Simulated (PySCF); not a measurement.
**Telling isomers of C4H11NSi2 apart by NMR**

- geometry: GFN2-xTB
- shieldings: GIAO PBE0/pcSseg-1
- program: PySCF
- single conformer, equivalent nuclei averaged, in vacuum, non-relativistic Hamiltonian

Chemical shifts δ = σref − σ; $^{1}$H (31.72 ppm) and $^{13}$C (186.93 ppm) against TMS, all at this level. Where no couplings were computed, multiplicities follow the n + 1 count of equivalent neighbours, and m marks all less simple cases (inequivalent or close neighbours, rings, F or P nearby). Shifts are as computed. Against solution values, carbons near 30 ppm lie about +3 ppm off and those near 130 ppm about +5 ppm. Of 1211 compounds with measured shifts, 218 miss one by over three times the rms of a fit or turn the order of signals round; such compounds aren't used in these exercises.

(1) Tabulate the signals of `C=N/C(=C\[SiH3])C[SiH3]`, `C[C@H](C#N)C([SiH3])[SiH3]` and their relative energies.

(2) What is the quickest way to tell C=N/C(=C\[SiH3])C[SiH3] from C[C@H](C#N)C([SiH3])[SiH3]?

Answers

(1) 
```tsv
SMILES	carbon types	δC	δH	E rel. (kcal/mol)
C=N/C(=C\[SiH3])C[SiH3]	1×C 1×CH 2×CH2	177.0, 151.4, 95.5, 27.6	7.42 (d, 1H), 7.22 (d, 1H), 4.60 (q, 1H), 4.15 (t, 3H), 4.11 (d, 3H), 1.94 (q, 2H)	18.3
C[C@H](C#N)C([SiH3])[SiH3]	1×C 2×CH 1×CH3	125.9, 26.5, 25.4, 7.7	4.06 (d, 3H), 4.05 (d, 3H), 2.85 (m, 1H), 1.50 (d, 3H), 0.34 (m, 1H)	0.0
```

Energies are electronic energies at PBE0/pcSseg-1 on these geometries, without zero-point or thermal terms, each for the one conformer computed, which needn't be the lowest.

(2) Both give the same number of carbon signals, but DEPT or the intensities differ. The first has a C=N carbon (CH2) at 151.4 ppm, the second an sp3 CH α to a nitrile at 26.5 ppm. Their most deshielded carbons lie at 177.0 and 125.9 ppm. In the proton spectra the most deshielded non-exchanging signals are 7.42 (d, 1H) and 4.06 (d, 3H).

Of two timed runs behind this (PBE0/pcSseg-1 NMR shielding; inputs of 18 atoms), the shorter took 37 s of wall time and the longer 52 s, on one thread of Intel Xeon Platinum 8488C or Intel Xeon at 2.7 GHz. The hosts were shared, so the times are rough.
